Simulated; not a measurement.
Stretching the O3–H9 bond in CH6OSi (SMILES C[SiH2]O) (multiplicity 1 held, fragments rigid). Energies count from the point at 0.960 Å.
Geometry at that point (charge 0, multiplicity 1):
```xyz
9

Si    -0.164     0.445     0.178
C      1.561    -0.242    -0.026
O     -1.328    -0.582    -0.401
H     -0.327     1.686    -0.610
H     -0.400     0.738     1.616
H      1.695    -1.161     0.549
H      2.302     0.481     0.327
H      1.774    -0.462    -1.074
H     -1.484    -1.406     0.066
```

R- and RO- levels are restricted; in cc, def2 and unpolarised 6-31G sets they are followed outwards from rest. Unrestricted levels (U-) break spin symmetry where that is lower. Levels need not reach the same state.

Frozen-core correlation.

Programs: an electronic-structure code (Gaussian basis) for Hartree–Fock, density functionals and correlated methods. Each number belongs to the level named beside it.

### Question
One of these levels gives 507.1 kJ/mol for the energy at R = 3.071 Å. Which?
(A) U-MP2/cc-pV(D+d)Z
(B) R-CCSD(T)/cc-pV(D+d)Z
(C) U-HF/cc-pV(D+d)Z

### Answer
A, U-MP2/cc-pV(D+d)Z. The others give 366.7 (U-HF/cc-pV(D+d)Z), 454.3 (R-CCSD(T)/cc-pV(D+d)Z). This far out, CCSD(T) on a closed-shell reference breaks down (largest doubles amplitude 0.74) and falls below U-CCSD(T), so its value reflects a failure of the method and is not the bond's true energy.

Doubts at one or more of the structures used: a spin-contaminated determinant (U-HF/cc-pV(D+d)Z, U-MP2/cc-pV(D+d)Z); other coupled-cluster roots lie near (R-CCSD(T)/cc-pV(D+d)Z); a restricted determinant that unrestricted orbitals would lower (R-CCSD(T)/cc-pV(D+d)Z).

The program is a code for electronic structure.
